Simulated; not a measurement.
All-electron atom: Hf I in [Xe] 4f14 5d2 6s2.

All-electron calculation, Dirac Kohn-Sham, PBEsol, spin-unpolarised, spherical densities, point nucleus; open shells are shared between the two j in proportion to 2j + 1. Program: a radial shooting solver on a logarithmic mesh with Libxc functionals.

Energy parts (hartree):
part                       energy
total                 -15093.1147
kinetic                16885.4647
electron-nucleus      -37597.1885
Hartree                 5923.6831
exchange-correlation    -305.0739

Orbitals (lengths in bohr, moments of r in powers of bohr; r(max) is where P^2 peaks; r(90%) holds 90 % of the orbital's charge):
orbital,occ.,eigenvalue (hartree),<r^2>,r(max),r(90%)
1s1/2,2,-2395.196,0.0004952,0.01190,0.0345
2s1/2,2,-409.3680,0.007585,0.06826,0.125
2p1/2,2,-390.9828,0.005434,0.05092,0.110
2p3/2,4,-347.2048,0.006640,0.05755,0.120
3s1/2,2,-93.26157,0.04971,0.1924,0.306
3p1/2,2,-85.11338,0.04573,0.1804,0.298
3p3/2,4,-75.73281,0.05240,0.1941,0.318
3d3/2,4,-61.94118,0.04081,0.1524,0.290
3d5/2,6,-59.89482,0.04265,0.1562,0.296
4s1/2,2,-18.77664,0.2478,0.4378,0.673
4p1/2,2,-15.44034,0.2568,0.4383,0.691
4p3/2,4,-13.29053,0.2934,0.4674,0.739
4d3/2,4,-7.80847,0.3246,0.4660,0.795
4d5/2,6,-7.41481,0.3388,0.4753,0.812
5s1/2,2,-2.45808,1.452,1.016,1.64
5p1/2,2,-1.51349,1.824,1.099,1.86
5p3/2,4,-1.22691,2.161,1.187,2.03
4f5/2,6,-0.65344,0.5829,0.4517,1.14
4f7/2,8,-0.58932,0.6082,0.4570,1.16
6s1/2,2,-0.18863,13.47,2.898,5.10
5d3/2,0.8,-0.11003,7.376,1.658,4.03
5d5/2,1.2,-0.09345,8.245,1.722,4.27

The highest occupied level is 5d5/2 at -2.543 eV. For comparison, the ionisation energy in NIST's Atomic Spectra Database is 6.825 eV (measured). In exact Kohn-Sham theory the highest level is minus the ionisation energy, but local and semilocal functionals leave it too shallow, through self-interaction and a potential that decays too fast; potentials with the right tail come closer.

Beside tabulated values, note that spin-unpolarised runs miss the spin-polarisation part of the exchange energy of open shells.

Run time: the run behind this took 0.24 s of wall time on one thread (processor not recorded).
